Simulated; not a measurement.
Values are calculated unless marked as measured or tabulated.
Fm V, configuration [Rn] 5f10.

Code: a radial shooting solver on a logarithmic mesh with Libxc functionals. Model: scalar-relativistic Kohn-Sham, SCAN, spin-polarised, spherical densities, finite nucleus; open shells are filled with parallel spins first (spin-orbit coupling, left out, can overturn this in heavy ions); meta-GGA in the generalised Kohn-Sham scheme; Fermi nuclear charge, rms radius 5.89 fm (estimated from 0.836 A^(1/3) + 0.57 fm).

Energy parts (eV):
part                       energy
total                  -944089.92
kinetic                1153619.93
electron-nucleus      -2425355.64
Hartree                 342617.30
exchange-correlation    -14971.51

Orbitals (lengths in bohr, moments of r in powers of bohr; <r^-3> diverges for s and p1/2):
| orbital | occ. | eigenvalue (eV) | <r^-3> | <r^2> | <1/r> |
|---|---|---|---|---|---|
| 1s down | 1 | -142753.8 | - | 0.0002050 | 143.7 |
| 1s up | 1 | -142753.8 | - | 0.0002050 | 143.7 |
| 2s up | 1 | -27664.80 | - | 0.003024 | 33.98 |
| 2s down | 1 | -27664.75 | - | 0.003024 | 33.98 |
| 2p up | 3 | -22242.40 | 68380 | 0.002844 | 26.92 |
| 2p down | 3 | -22242.36 | 68380 | 0.002844 | 26.92 |
| 3s up | 1 | -7220.117 | - | 0.01940 | 12.41 |
| 3s down | 1 | -7219.584 | - | 0.01940 | 12.41 |
| 3p up | 3 | -5738.701 | 17160 | 0.02160 | 10.46 |
| 3p down | 3 | -5738.075 | 17160 | 0.02160 | 10.46 |
| 3d up | 5 | -4611.728 | 1748 | 0.01816 | 9.589 |
| 3d down | 5 | -4611.151 | 1749 | 0.01816 | 9.589 |
| 4s up | 1 | -1970.150 | - | 0.08796 | 5.434 |
| 4s down | 1 | -1969.711 | - | 0.08797 | 5.433 |
| 4p up | 3 | -1486.630 | 4718 | 0.1051 | 4.672 |
| 4p down | 3 | -1486.251 | 4716 | 0.1051 | 4.672 |
| 4d up | 5 | -1055.226 | 446.1 | 0.1139 | 4.211 |
| 4d down | 5 | -1054.757 | 446.0 | 0.1138 | 4.211 |
| 4f up | 7 | -620.4561 | 102.7 | 0.1079 | 3.868 |
| 4f down | 7 | -619.6941 | 102.7 | 0.1078 | 3.868 |
| 5s up | 1 | -491.3738 | - | 0.3599 | 2.505 |
| 5s down | 1 | -489.0013 | - | 0.3589 | 2.511 |
| 5p up | 3 | -336.9922 | 1209 | 0.4620 | 2.136 |
| 5p down | 3 | -334.0309 | 1215 | 0.4615 | 2.140 |
| 5d up | 5 | -188.6493 | 97.50 | 0.6175 | 1.804 |
| 5d down | 5 | -185.5059 | 97.63 | 0.6199 | 1.804 |
| 6s up | 1 | -105.5505 | - | 1.681 | 1.082 |
| 6s down | 1 | -104.5989 | - | 1.694 | 1.076 |
| 6p up | 3 | -68.3902 | 198.7 | 2.536 | 0.8531 |
| 6p down | 3 | -67.4433 | 198.9 | 2.553 | 0.8519 |
| 5f up | 7 | -52.8215 | 12.84 | 1.230 | 1.290 |
| 5f down | 3 | -50.0252 | 12.62 | 1.267 | 1.278 |

The highest occupied level is 5f down at -50.025 eV. The electron density at the nucleus is 1.367e+07 e/bohr^3 (large components only). The spin density at the nucleus is -48.63 e/bohr^3 (1s 0.10, 2s -5.46, 3s -24.20, 4s 24.85, 5s -94.78, 6s 50.87). The density falls to 0.001 e/bohr^3 at r = 3.15 bohr. Spin moment in Bohr magnetons: 4. For comparison, the ionisation energy in NIST's Atomic Spectra Database is 55 eV (theoretical). In exact Kohn-Sham theory the highest level is minus the ionisation energy, but local and semilocal functionals leave it too shallow, through self-interaction and a potential that decays too fast; potentials with the right tail come closer.

Empty levels of this run are not shown, since the potential may be unsettled where no density lies.

Time and hardware: the calculation behind this took 0.39 s of wall time on one thread (processor not recorded).
